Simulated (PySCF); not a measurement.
PySCF was given this input:
```python
from pyscf import gto, scf, dft

mol = gto.M(
    atom='''
I    -1.995948   -1.358900    0.001896
Si    0.000000    0.000000   -0.000000
I     2.173791   -1.047706   -0.085821
I    -0.177843    2.406605    0.083926
''',
    basis='def2-sv(p)',
    ecp={'I': 'def2-sv(p)'},
    charge=1,
    spin=0,
    verbose=5,
)

mf = dft.RKS(mol)
mf.xc = 'pbe0'
mf.kernel()
```

Problem. What does this run give for the number of basis functions, Mulliken (on the basis functions themselves) charges in atom order, HOMO energy, total energy, nuclear repulsion energy, HOMO-LUMO gap?

Solution. 
The number of basis functions is 96. The Mulliken (on the basis functions themselves) charges in atom order is I1 0.23, Si2 0.32, I3 0.23, I4 0.23, the HOMO energy comes out as -12.57 eV and the total energy comes out as -1182.229988 Ha. The nuclear repulsion energy is 467.3548 Eh and the HOMO-LUMO gap is 4.30 eV.
